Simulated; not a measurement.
Ionisation ladder of copper, from Cu to Cu3+. Each ion is in the ground configuration listed by NIST, and IE = E(next ion) - E(this ion). Method: non-relativistic Kohn-Sham, PBEsol, spin-polarised, spherical densities, point nucleus; open shells are filled with parallel spins first; computed with a radial shooting solver on a logarithmic mesh with Libxc functionals.

| species | configuration | IE, Delta-SCF (eV) | -e(HOMO) (eV) | HOMO | <r> HOMO (bohr) | IE, NIST (eV) | kind | error (eV) |
|---|---|---|---|---|---|---|---|---|
| Cu | [Ar] 3d10 4s1 | 8.124 | 4.852 | 4s up | 2.94 | 7.726 | exp. | +0.398 |
| Cu+ | [Ar] 3d10 | 21.202 | 13.734 | 3d | 1.01 | 20.292 | exp. | +0.910 |
| Cu2+ | [Ar] 3d9 | 38.365 | 29.263 | 3d down | 0.922 | 36.84 | exp. | +1.524 |
| Cu3+ | [Ar] 3d8 | 58.341 | 47.931 | 3d down | 0.859 | 57.38 | semi-emp. | +0.961 |

Reference values: NIST Atomic Spectra Database (exp. = measured, semi-emp. = semi-empirical, theory = theoretical value adopted there). The ionisation energy per charge of the ion left behind rises most, in proportion, at Cu+ ([Ar] 3d10), from 8.124 to 10.601 eV. Against the entries that are not theoretical the mean signed error is +3.9 % and the largest +5.1 %. Open shells are spherical and high-spin; term and fine-structure splittings are not resolved.

Time and hardware: 5 timed runs behind this took 0.18 to 5 s of wall time each (median 0.18 s), on one thread (processor not recorded).
